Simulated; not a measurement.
Reactions of C4H8Ge (`C#CC[CH2][GeH3]`).

Computed with an electronic-structure code on PBE0-D4/def2-TZVP structures; ΔE is electronic, products minus reactants. CCSD(T)/CBS is the MP2 limit (def2-TZVPP, def2-QZVPP) plus CCSD(T) − MP2 in def2-TZVPP, frozen cores. This one scheme is used for every species. For Ge outer-core shells are correlated without core-valence functions, which leaves a few kJ/mol of doubt a bond. Scalar relativity is left out up to krypton. One conformer a species, not always the lowest.

| reaction | CCSD/CBS(def2) (kJ/mol) |
| --- | --- |
| `C#CC[CH2][GeH3]` + H₂O → `OC[CH2][GeH3]` + `C#C` | 65 |
| `C#CC[CH2][GeH3]` + `C[SiH2]F` → `F[SiH2][CH2][GeH3]` + `C#CCC` | -11 |
| `C#CC[CH2][GeH3]` + `BNC` → `B[N](C)[GeH3]` + `C#CCC` | -17 |
| `C#CC[CH2][GeH3]` + `[OH][GeH3]` → `[GeH3][O][GeH3]` + `C#CCC` | -50 |
| `C#CC[CH2][GeH3]` + NH₃ → `NC[CH2][GeH3]` + `C#C` | 54 |
| `C#CC[CH2][GeH3]` + H₂S → `C#CCS` + `[CH3][GeH3]` | 16 |
| `C#CC[CH2][GeH3]` → `C#[C][GeH]([CH3])[CH3]` | -85 |

**Question.** Give the CCSD(T)/CBS values in the same order. (Best estimate.)

**Answer.** The program gave: 67, -11, -17, -49, 55, 16, -86 kJ/mol.

Largest T1 diagnostic: 0.013, for `C#C`.

Wall-clock times of runs on species here: PBE0-D4/def2-TZVP vibrational analysis (13 runs), 0.8 s to 2.6 min each. They ran on 2 to 4 threads of various AMD EPYC, Arm Neoverse and Intel Xeon processors (where recorded), plus one NVIDIA H100 GPU for one of the runs. Some shared hosts and GPUs; development build.
